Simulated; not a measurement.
Consider the redistribution: `C[SiH](C)[AlH][NH2]` + `[GaH2][SnH3]` → `C[SiH](C)[SnH3]` + `[NH2][AlH][GaH2]`.

Program: an electronic-structure code. Geometries: PBE0-D4/def2-TZVP. ΔE: electronic, gas phase. CCSD(T)/CBS is the MP2 limit (def2-TZVPP, def2-QZVPP) plus CCSD(T) − MP2 in def2-TZVPP, frozen cores. DFT in def2-TZVPP. B3LYP here is the variant with VWN-RPA as its local correlation; programs differ in this. def2 core potentials past Kr. For Ga, Sn outer-core shells are correlated without core-valence functions, which leaves a few kJ/mol of doubt a bond. Scalar relativity is left out up to krypton. Each species was taken in one conformer, which may not be the lowest.

Task: Is it downhill or uphill in electronic energy at CCSD(T)/CBS, and by how much? (Estimate.)

Result: The calculation gave: Nearly level: ΔE = +0.5 kJ/mol.

Task: What do these levels give: PBE-D4, PBE0-D4, ωB97M-V, B2PLYP, PBE0, B3LYP, HF/def2-TZVPP, MP2/def2-TZVPP, HF/def2-QZVPP, MP2/def2-QZVPP, HF/CBS(def2), MP2/CBS(def2)? (Estimate.)

Result: The calculation gave: PBE-D4 3.0, PBE0-D4 3.0, ωB97M-V 0.7, B2PLYP 3.5, PBE0 3.8, B3LYP 4.3, HF/def2-TZVPP 4.6, MP2/def2-TZVPP 1.8, HF/def2-QZVPP 4.0, MP2/def2-QZVPP 0.5, HF/CBS(def2) 3.9, MP2/CBS(def2) 0.0 kJ/mol.

Largest T1 diagnostic among the species: 0.014.

Wall times of runs on species here (7 to 15 atoms): PBE-D4/def2-TZVPP single point (4 runs), 1.7 to 3.8 s each on 2 to 4 threads, plus one NVIDIA H100 GPU for one of the runs; PBE0-D4/def2-TZVP vibrational analysis (2 runs), 66 to 80 s each on 2 threads. They ran on various AMD EPYC and Arm Neoverse processors. The hosts and some GPUs were shared with other jobs. The program was a development build.
